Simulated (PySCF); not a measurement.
How methods differ on the ionisation energy of Bk(2+)

Bk(2+) [Rn] 5f9 (high-spin determinant) → Bk(3+) [Rn] 5f8 (7F), as a difference of total energies. Calculation: PySCF 2.14, in cc-pVTZ-X2C (11s10p8d6f3g1h, 161 functions); the spin-free X2C one-electron Hamiltonian (Gaussian nucleus). Correlated levels: valence: [Xe] 4f14 5d10 frozen; valence and next inner shell: [Kr] 4d10 4f14 frozen. The calculations carry no spin-orbit coupling.

```tsv
method	ionisation energy (eV)
UHF	18.643
BP86	23.014
B2PLYP	22.015
MP2 (valence)	22.102
SCS-MP2 (valence)	22.085
MP2 (valence and next inner shell)	22.169
SCS-MP2 (valence and next inner shell)	21.940
```

Q: How much does correlation contribute at MP2 (valence and next inner shell)?

A: 22.169 − (18.643) = 3.526 eV, measured against UHF.

The reference lies between the lowest fine-structure levels, while these numbers refer to the centres of the terms.

One determinant can mix LS terms or lose the atom's symmetry, so its energy needn't be that of a pure term.

For comparison: 21.6 ± 0.4 eV (semi-empirical (NIST evaluation); NIST Atomic Spectra Database, ionization energies).
